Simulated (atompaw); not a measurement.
# Scattering properties, PAW (atompaw) potential for mercury

atompaw 4.2.0.5 input, output lines left out:

```
Hg 80
GGA-PBE scalarrelativistic loggrid 2001 logderivrange -3 5 201
6 6 5 4 0 0
6 1 0
0 0 0
c
c
c
c
c
v
c
c
c
c
v
c
c
v
c
2
2.50 2.40 1.65 1.55
y
1.2
n
y
4.3
n
y
0.95
n
custom rrkj vanderbiltortho sinc
bessel
2.50
2.30
2.50
2.50
2.50
2.50
```

The phase is arctan(r·u′/u) with u = r·R(r), unwrapped; energies in Ry, scanned from -3 to 5 Ry. A pole is an energy at which the radial function vanishes at the test radius. The pseudo phase is shifted by a multiple of π to meet the all-electron one at the reference energy, and phase errors are pseudo minus all-electron; the curves can meet again beyond the range given. Levels narrower than the energy grid can be missing from the lists of poles.

**Question.** For each channel, where are the poles, and over which energies does the pseudopotential scatter like the atom?

**Answer.**

| channel | radius (bohr) | reference energy (Ry) | poles, all-electron | poles, pseudo | unbroken range about the reference energy with phases within 0.05 rad | phase error 1 Ry above the reference energy (rad) |
| --- | --- | --- | --- | --- | --- | --- |
| s | 2.50 | -0.50 | 1.58 | 1.58, 3.14 | below 3.0 | -0.000 |
| p | 2.50 | -0.08 | 3.43 | 3.42 | the whole range | -0.005 |
| d | 2.50 | -0.72 | -0.40 | -0.40, 4.96 | below 2.1 | -0.001 |

Phases in the p channel:

| E (Ry) | all-electron | pseudo |
| --- | --- | --- |
| -3.00 | 1.328 | 1.323 |
| -2.76 | 1.316 | 1.311 |
| -2.52 | 1.301 | 1.297 |
| -2.28 | 1.285 | 1.282 |
| -2.04 | 1.266 | 1.263 |
| -1.80 | 1.244 | 1.241 |
| -1.56 | 1.216 | 1.214 |
| -1.32 | 1.183 | 1.181 |
| -1.08 | 1.139 | 1.138 |
| -0.84 | 1.083 | 1.081 |
| -0.60 | 1.005 | 1.004 |
| -0.36 | 0.892 | 0.891 |
| -0.12 | 0.719 | 0.719 |
| 0.12 | 0.444 | 0.443 |
| 0.36 | 0.033 | 0.031 |
| 0.60 | -0.434 | -0.439 |
| 0.84 | -0.800 | -0.805 |
| 1.08 | -1.035 | -1.039 |
| 1.32 | -1.184 | -1.188 |
| 1.56 | -1.284 | -1.288 |
| 1.80 | -1.355 | -1.358 |
| 2.04 | -1.408 | -1.410 |
| 2.28 | -1.449 | -1.451 |
| 2.52 | -1.483 | -1.484 |
| 2.76 | -1.511 | -1.512 |
| 3.00 | -1.534 | -1.536 |
| 3.24 | -1.556 | -1.556 |
| 3.48 | -1.575 | -1.575 |
| 3.72 | -1.592 | -1.592 |
| 3.96 | -1.609 | -1.609 |
| 4.20 | -1.625 | -1.625 |
| 4.44 | -1.640 | -1.641 |
| 4.68 | -1.656 | -1.657 |
| 4.92 | -1.673 | -1.674 |

The atompaw run behind this needed 16 s of wall time on one thread (processor not recorded).
